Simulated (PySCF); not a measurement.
A species of formula C4H11NSi3 has this rotational fingerprint, computed with PBE0/pcSseg-1 in PySCF (dipole) on a GFN2-xTB geometry, gas phase:

- Rotational constants: A = 1665, B = 877.1, C = 626.8 MHz
- Dipole components: |μa| = 0.29 D, |μb| = 0.34 D, |μc| = 1.14 D
- Inertial defect: -73.45 u·Å²
- κ: -0.52

Task: Which structure is it? (One computed conformer of each.)
A. `[CH3:1][CH2:2][Si@@H:3]1[CH2:4][SiH2:5][Si@@H:6]1[C:7]#[N:8]` with C1–C2–Si3–C4 167°
B. `[CH3:1][SiH2:2][Si@@H:3]1[CH2:4][SiH2:5][C@@H:6]1[C:7]#[N:8]` with C1–Si2–Si3–C4 57°, Si2–Si3–C4–Si5 -110°, Si3–C4–Si5–C6 -7°, C4–Si5–C6–C7 126°, Si2–Si3–C6–Si5 110°
C. `[N:1]#[C:2][C@@H:3]1[SiH2:4][CH2:5][Si@@H:6]1[CH2:7][SiH3:8]` with C5–Si6–C7–Si8 -35°, C2–C3–Si4–C5 -129°, C3–Si4–C5–Si6 9°, Si4–C5–Si6–C7 106°, C2–C3–Si6–C5 129°
D. `[CH:1]#[C:2][CH2:3][C@@H:4]1[SiH2:5][SiH2:6][Si@H:7]1[NH2:8]` with C2–C3–C4–Si5 -179°, Si6–Si7–N8–H 175° and 38°
E. `[CH:1]#[C:2][C:3]1([SiH3:4])[SiH2:5][N:6]([CH3:7])[SiH2:8]1` with C2–C3–Si5–N6 122°, C3–Si5–N6–C7 179°, Si5–N6–Si8–C3 7°, C2–C3–Si8–N6 -122°

Result: D. It is C#CC[C@@H]1[SiH2][SiH2][Si@H]1N, an asymmetric top, point group C1. The candidates at the same level (rigid rotor, commonest isotopes):

```
                          SMILES  A (MHz)  B (MHz)  C (MHz)  μa (D)  μb (D)  μc (D)  Δ (u·Å²)  point group           rotor
C[SiH2][Si@@H]1C[SiH2][C@@H]1C#N     1457    976.8    751.7    1.22    3.98    0.13   -192.05           C1  asymmetric top
N#C[C@@H]1[SiH2]C[Si@@H]1C[SiH3]     1356     1022    819.9    1.04    4.27    0.93   -250.91           C1  asymmetric top
 C#CC[C@@H]1[SiH2][SiH2][Si@H]1N     1665    877.1    626.8    0.29    0.34    1.14    -73.45           C1  asymmetric top
    CC[Si@@H]1C[SiH2][Si@@H]1C#N     1256     1048    663.1    1.13    3.80    0.94   -122.77           C1  asymmetric top
  C#CC1([SiH3])[SiH2]N(C)[SiH2]1     1737    885.2    827.8    1.58    0.20    0.00   -251.35           Cs  asymmetric top
```

`C[SiH2][Si@@H]1C[SiH2][C@@H]1C#N` has C 20 % too high; `N#C[C@@H]1[SiH2]C[Si@@H]1C[SiH3]` has C 31 % too high; `CC[Si@@H]1C[SiH2][Si@@H]1C#N` has A 25 % too low; `C#CC1([SiH3])[SiH2]N(C)[SiH2]1` has C 32 % too high. No structure here is proved a minimum.

Timing: 5 timed runs behind this (PBE0/pcSseg-1 NMR shielding; inputs of 19 atoms) needed 41 s to 2.9 min of wall time each (median 2.7 min), on one thread of various Arm Neoverse and Intel Xeon processors. The hosts were shared with other jobs.
